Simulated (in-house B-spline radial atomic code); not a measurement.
Radial electron density of Db4+, [Rn] 5f14 6d1. Method: scalar-relativistic (X2C) wB97X, spin-polarised, spherical fractional occupations, exact exchange averaged over the configuration, Fermi nucleus of rms radius 5.95995 fm. Calculated with a B-spline radial code for spherical atoms.

One-electron X2C: radii and densities carry no picture-change correction, so inner-shell <1/r> comes out high (for 1s by about 2 % at Z = 33, 5 % at 54, 10 % at 75, 30 % at 118) and <r> low.

Columns: r (bohr), 4πr²n(r) (electrons per bohr), bar.

```
 0.00019    15.48 ###
0.000238    19.96 ####
0.000298     25.4 #####
0.000372     31.9 #######
0.000465    39.78 ########
0.000581    49.17 ##########
0.000726    60.27 ############
0.000907    73.16 ###############
 0.00113    87.66 ##################
 0.00142    104.4 #####################
 0.00177    121.6 #########################
 0.00221    139.1 ############################
 0.00277    155.8 ################################
 0.00346    169.2 ###################################
 0.00432    177.4 ####################################
  0.0054    178.7 ####################################
 0.00675    172.1 ###################################
 0.00843    159.2 #################################
  0.0105    144.9 ##############################
  0.0132    136.5 ############################
  0.0165    142.9 #############################
  0.0206    165.9 ##################################
  0.0257    196.3 ########################################
  0.0321    215.4 ############################################
  0.0402      207 ##########################################
  0.0502    180.1 #####################################
  0.0627    168.2 ##################################
  0.0784    190.3 #######################################
   0.098    212.2 ###########################################
   0.122    189.1 #######################################
   0.153    145.6 ##############################
   0.191    145.1 ##############################
   0.239    161.5 #################################
   0.299    128.7 ##########################
   0.373    76.64 ################
   0.467    60.42 ############
   0.583    60.91 ############
   0.729    48.59 ##########
   0.911    32.27 #######
    1.14    20.58 ####
    1.42    11.85 ##
    1.78    5.219 #
    2.22    1.713 
    2.78   0.3969 
    3.47  0.07317 
    4.34 0.009872 
    5.42 0.0007313 
    6.78 2.144e-05
```

On this grid the curve has 5 maxima, near 0.0054, 0.0321, 0.098, 0.239, 0.583 bohr.

The 5f up radial function P(r) = rR(r), positive near the nucleus:

```
r (bohr)         P
  0.0165  0.002116
  0.0257   0.00923
  0.0402    0.0368
  0.0627    0.1238
   0.098     0.327
   0.153     0.589
   0.239    0.5304
   0.373   -0.2094
   0.583    -1.045
   0.911     -1.05
    1.42   -0.5348
    2.22   -0.1459
    3.47  -0.01612
```

Timing: the calculation behind this took 8.3 s on one thread (processor not recorded).
